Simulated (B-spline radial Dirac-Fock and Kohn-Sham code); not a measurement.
Magnetic form factor of the 6d shell of Cm

System: the free curium atom, [Rn] 5f7 6d1 7s2.

Model: Dirac-Fock densities. Program: a radial atomic solver. ⟨j_K⟩ is the integral of the 6d radial density with the spherical Bessel function j_K(4πsr), s = sin θ/λ.

```
s (Å⁻¹)     ⟨j0⟩     ⟨j2⟩     ⟨j4⟩
      0   1.0000   0.0000   0.0000
   0.05   0.8089   0.0723   0.0029
    0.1   0.4435   0.1802   0.0272
   0.15   0.1658   0.2121   0.0668
    0.2   0.0252   0.1799   0.0959
   0.25  -0.0245   0.1262   0.1049
    0.3  -0.0299   0.0763   0.0982
   0.35  -0.0190   0.0390   0.0828
    0.4  -0.0055   0.0150   0.0645
   0.45   0.0051   0.0017   0.0468
    0.5   0.0113  -0.0041   0.0316
    0.6   0.0135  -0.0037   0.0108
    0.7   0.0089   0.0015   0.0011
    0.8   0.0035   0.0055  -0.0015
    0.9  -0.0001   0.0068  -0.0006
      1  -0.0016   0.0062   0.0013
    1.1  -0.0015   0.0046   0.0029
    1.2  -0.0007   0.0028   0.0039
    1.4   0.0013   0.0002   0.0038
    1.6   0.0021  -0.0005   0.0023
```

Radial moments of the shell: ⟨r²⟩ = 11.74, ⟨r⁴⟩ = 276.3, ⟨r⁶⟩ = 11740 in powers of bohr.

Values without a named source are computed, but for edge energies of neutral atoms, which are taken from tables.
